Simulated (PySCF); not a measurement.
B(Cl)(OH)2(NH3) (BClH5NO2), SMILES N.OB(O)Cl (of its parts, which are bonded in the computed structure), neutral, multiplicity 1.

Coordinates come from a B3LYP-D3(BJ)/def2-SVP optimisation. The structure was generated by enumeration; whether it is a known compound was not checked. The values are those of a single conformer.

Computed with M06-2X/def2-TZVP (PySCF).

Gas-phase values at a fixed geometry.

Computed frontier levels, gap, dipole moment and polarisability:
```json
{
  "highest_occupied_level": "-9.20 eV",
  "lowest_empty_level": "0.66 eV",
  "orbital_gap": "9.87 eV",
  "dipole_moment": "4.22 D",
  "quadrupole, principal values (traceless, Buckingham form, about the centre of nuclear charge)": "-11.66, -2.64, 14.30 D·Å",
  "mean_static_polarisability": "44.6 bohr³ (6.61 Å³)",
  "polarisability_principal_values": "41.2, 42.9, 49.7 bohr³"
}
```
